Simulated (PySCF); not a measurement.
## Correlation energy of Pd²⁺ (palladium, charge +2)

[Kr] 4d7 5p1, one real determinant (an excited configuration). Computed with PySCF 2.14 in ANO-RCC-VTZP, with scalar relativity by spin-free X2C-1e. Frozen: [Ar] 3d10; 16 electrons correlated.

```
  level  correlation energy (mhartree)
   CCSD                        -464.28
    (T)                         -10.07
CCSD(T)                        -474.35
```

Diagnostics: T1 = 0.0097, D1 = 0.0428, largest double amplitude 0.035.

The real determinant used has ⟨L²⟩ near 14 against 20 for a pure G term, so it mixes terms.

Cost of the coupled-cluster step: of the order of 21 core-seconds, for 16 correlated electrons.

Iterations:

```
CC2 = 0
CCSD nocc = (np.int64(10), np.int64(6)), nmo = (54, 54)
frozen orbitals [[0, 1, 2, 3, 4, 5, 6, 7, 8, 9, 10, 11, 12, 13], [0, 1, 2, 3, 4, 5, 6, 7, 8, 9, 10, 11, 12, 13]]
max_cycle = 100
direct = 0
conv_tol = 1e-08
conv_tol_normt = 1e-06
diis_space = 8
diis_start_cycle = 0
Init t2, MP2 energy = -0.458955665801648
Init E_corr(UCCSD) = -0.458955665810617
cycle = 1  E_corr(UCCSD) = -0.457402703596835  dE = 0.00155296221  norm(t1,t2) = 0.0404088
cycle = 2  E_corr(UCCSD) = -0.463218976324062  dE = -0.00581627273  norm(t1,t2) = 0.0113214
cycle = 3  E_corr(UCCSD) = -0.463870280869429  dE = -0.000651304545  norm(t1,t2) = 0.00657137
cycle = 4  E_corr(UCCSD) = -0.464271641036066  dE = -0.000401360167  norm(t1,t2) = 0.00412372
cycle = 5  E_corr(UCCSD) = -0.464238905478732  dE = 3.27355573e-05  norm(t1,t2) = 0.00359331
cycle = 6  E_corr(UCCSD) = -0.464151495128275  dE = 8.74103505e-05  norm(t1,t2) = 0.0140564
cycle = 7  E_corr(UCCSD) = -0.464197997960244  dE = -4.6502832e-05  norm(t1,t2) = 0.00186093
cycle = 8  E_corr(UCCSD) = -0.464288185363853  dE = -9.01874036e-05  norm(t1,t2) = 0.00141688
cycle = 9  E_corr(UCCSD) = -0.464229176129207  dE = 5.90092346e-05  norm(t1,t2) = 0.00111787
cycle = 10  E_corr(UCCSD) = -0.464257926695561  dE = -2.87505664e-05  norm(t1,t2) = 0.000689747
cycle = 11  E_corr(UCCSD) = -0.464275790798131  dE = -1.78641026e-05  norm(t1,t2) = 0.000430142
cycle = 12  E_corr(UCCSD) = -0.464289969341516  dE = -1.41785434e-05  norm(t1,t2) = 0.000276093
cycle = 13  E_corr(UCCSD) = -0.464280324528582  dE = 9.64481293e-06  norm(t1,t2) = 0.000155516
cycle = 14  E_corr(UCCSD) = -0.464283619205947  dE = -3.29467737e-06  norm(t1,t2) = 6.9952e-05
cycle = 15  E_corr(UCCSD) = -0.464283863890565  dE = -2.44684617e-07  norm(t1,t2) = 4.02107e-05
cycle = 16  E_corr(UCCSD) = -0.464284149141962  dE = -2.85251397e-07  norm(t1,t2) = 0.000226601
cycle = 17  E_corr(UCCSD) = -0.464283667508491  dE = 4.81633471e-07  norm(t1,t2) = 1.41359e-05
cycle = 18  E_corr(UCCSD) = -0.464283585532161  dE = 8.19763301e-08  norm(t1,t2) = 7.5766e-06
cycle = 19  E_corr(UCCSD) = -0.46428322631413  dE = 3.59218031e-07  norm(t1,t2) = 4.24111e-06
cycle = 20  E_corr(UCCSD) = -0.464283321125668  dE = -9.4811538e-08  norm(t1,t2) = 2.45097e-06
cycle = 21  E_corr(UCCSD) = -0.464283334312359  dE = -1.31866906e-08  norm(t1,t2) = 1.3958e-06
cycle = 22  E_corr(UCCSD) = -0.464283352824234  dE = -1.85118753e-08  norm(t1,t2) = 5.79732e-07
cycle = 23  E_corr(UCCSD) = -0.464283339890491  dE = 1.2933743e-08  norm(t1,t2) = 2.81842e-07
cycle = 24  E_corr(UCCSD) = -0.46428334025323  dE = -3.62739172e-10  norm(t1,t2) = 1.85548e-07
UCCSD converged
E(UCCSD) = -5041.719407389968  E_corr = -0.4642833402532301
UCCSD(T) correction = -0.0100683832715686
```

The reference is one real determinant that mixes LS terms of this configuration.
